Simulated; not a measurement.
System: AlNH5F, charge 0, singlet. AlNH5F (SMILES N.[AlH2][F]).
B3LYP-D3(BJ)/def2-TZVP minimum from the program:
```
N
H 1 1.0161
H 1 1.0166 2 108.07
H 1 1.0167 2 108.07 3 -116.15
Al 1 2.0566 2 113.41 3 121.98
F 5 1.6845 1 95.56 2 179.43
H 5 1.5879 6 115.48 1 -105.57
H 5 1.5879 7 120.85 6 147.10
```

Atomisation energy term by term, kcal/mol (programs: the program). Open shells are spin-unrestricted; no spin-orbit coupling. Correlated methods leave the cores frozen. Rows without X2C or -DK are non-relativistic. CBS(X,Y): correlation extrapolated as X^-3, Hartree-Fock from the larger set. A bracket is a step between two methods taken in the basis named. '+ core + X2C': CCSD(T) terms for core correlation (cc-pwCVTZ, 1s frozen past Ne) and scalar relativity (cc-pVTZ-DK). For partners of very few electrons the exact lower level stands in for a higher one.

```
term                                       basis  kcal/mol
------------------  ----------------------------  --------
Hartree-Fock                         cc-pV(Q+d)Z    451.28
CCSD correlation    CBS(cc-pV(T+d)Z,cc-pV(Q+d)Z)    159.26
(T)                 CBS(cc-pV(T+d)Z,cc-pV(Q+d)Z)      7.37
CCSDT(Q) - CCSD(T)                   cc-pV(D+d)Z      0.47
core correlation                       cc-pwCVTZ      0.20
scalar relativity                X2C, cc-pVTZ-DK     -1.04
sum: De                                              617.5
```
